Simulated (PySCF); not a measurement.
## [Au(NC)4]− at several levels of theory

Computed with PySCF 2.14.0 (density fitting, no spin-orbit coupling) at the geometry relaxed with BP86:

```xyz
9
[Au(NC)4]− (singlet)
Au    0.0000    0.0000    0.0000
N     1.9940    0.0000    0.0000
C     3.1833    0.0000    0.0000
N     0.0000    1.9940    0.0000
C     0.0000    3.1833    0.0000
N    -1.9940    0.0000    0.0000
C    -3.1833    0.0000    0.0000
N     0.0000   -1.9940    0.0000
C     0.0000   -3.1833    0.0000
```

| level | basis | state | HOMO (eV) | gap (eV) | charge on Au1 (e) | dipole about the centre of mass (D) | largest force component (eV/Å) |
| --- | --- | --- | --- | --- | --- | --- | --- |
| BP86 | Au def2-SVP with ECP60, N def2-SVP, C def2-SVP | singlet | -3.67 | 2.89 | 0.49 | 0.00 | 0.02 |
| revPBE | the same | singlet | -3.50 | 2.92 | 0.52 | 0.00 | 0.21 |
| PBE0 | the same | singlet | -5.08 | 5.11 | 0.66 | 0.00 | 1.57 |
| TPSS | the same | singlet | -3.74 | 3.13 | 0.59 | 0.00 | 0.34 |
| BP86 | Au def2-TZVP with ECP60, N def2-TZVP, C def2-TZVP | singlet | -3.98 | 3.06 | 0.51 | 0.00 | 0.90 |
| BP86 | Au x2c-SVPall, N x2c-SVPall, C x2c-SVPall | singlet | -3.70 | 2.77 | 0.39 | 0.00 | 0.29 |

Charges are Mulliken's, which hang on the basis. The relaxation used the grid (50, 194), these runs (75, 302) or, all-electron (x2c bases, spin-free X2C Hamiltonian), (99, 590).

Question: What does HF with Au def2-SVP with ECP60, N def2-SVP, C def2-SVP give here?

Answer: state singlet, HOMO (eV) -8.95, gap (eV) 13.31, charge on Au1 (e) 1.12, dipole about the centre of mass (D) 0.00, largest force component (eV/Å) 4.36. Time: 4.7 s on 4 threads of Intel(R) Xeon(R) Processor @ 2.70GHz, on a shared host, from an already converged density.

In the first row's basis the gap widens with exact exchange: 2.9 to 3.1 eV for BP86, revPBE, TPSS (none); 5.1 eV for PBE0 (a fixed share); 13.3 eV for Hartree–Fock (rising or full at long range).
